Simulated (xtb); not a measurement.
C₂H₂F (SMILES [CH]=CF), doublet, at a GFN2-xTB geometry; GFN2-xTB with ALPB(water) (xtb).

This input is right and runs as meant.

Input for xtb:
```
$ xtb mol.xyz --gfn 2 --chrg 0 --uhf 1 --alpb water --json

# file mol.xyz
5

C      0.03831317     0.37748676    -0.00198934
C      1.23935301    -0.08688495    -0.03729312
F     -1.07331666    -0.38169762     0.03330233
H     -0.24782299     1.43729641     0.00433304
H      2.24167587     0.25437132    -0.06835927
```

It converges to -9.88910 Eh.

Edit:
```diff
-C      0.03831317     0.37748676    -0.00198934
+Cc     0.03831317    0.37748676   -0.00198934
```

Q: What happens when this is run?

A: The element symbol of atom 1 was typed as Cc. The program stops before any SCF cycle: `-1- Error: Cannot map symbol to atomic number`.

Edit:
```diff
-C      0.03831317     0.37748676    -0.00198934
-C      1.23935301    -0.08688495    -0.03729312
-F     -1.07331666    -0.38169762     0.03330233
-H     -0.24782299     1.43729641     0.00433304
-H      2.24167587     0.25437132    -0.06835927
+C     0.07240140    0.71334659   -0.00375931
+C     2.34203776   -0.16418876   -0.07047378
+F    -2.02827453   -0.72130396    0.06293228
+H    -0.46831758    2.71609657    0.00818826
+H     4.23615345    0.48069213   -0.12918030
```

Q: What happens when this is run?

A: Coordinates in bohr were typed where the program reads ångström. The run ends without an error, but with the wrong result: -9.28279 Eh against -9.88910 Eh for the correct input (380.5 kcal/mol). Signs: gap 0.04 eV in place of 3.81 eV; gradient norm 0.081 Eh/bohr in place of 0.016 Eh/bohr.

Edit:
```diff
-$ xtb mol.xyz --gfn 2 --chrg 0 --uhf 1 --alpb water --json
+$ xtb mol.xyz --gfn 3 --chrg 0 --uhf 1 --alpb water --json
```

Q: What does the program do after this edit?

A: --gfn 3 names no method. The program accepts it and gives the same energy as the correct input, -9.88910 Eh, so here the slip does no harm.

Edit:
```diff
-$ xtb mol.xyz --gfn 2 --chrg 0 --uhf 1 --alpb water --json
+$ xtb mol.xyz --gfn 2 --chrg 0 --uhf 1 --alpb water --gnf2 --json
```

Q: What does the program do after this edit?

A: An option is misspelt. The program ignores the option; the run is otherwise unchanged.
